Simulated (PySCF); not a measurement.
**Electron correlation in Si (silicon, neutral)**

[Ne] 3s1 3p3, high-spin 5S determinant (an excited configuration). Computed with PySCF 2.14 in dyall-acv3z (19s12p6d4f, 113 functions), with scalar relativity by spin-free X2C-1e. Frozen: [Ne]; 4 electrons correlated; the 23 highest virtual orbitals of each spin left out.

| level | correlation energy (mhartree) |
| --- | --- |
| CCSD | -30.47 |
| (T) | -0.58 |
| CCSD(T) | -31.05 |

Diagnostics: T1 = 0.0023, D1 = 0.0061, largest double amplitude 0.045.

Cost of the coupled-cluster step: of the order of 9 core-seconds, for 4 correlated electrons.
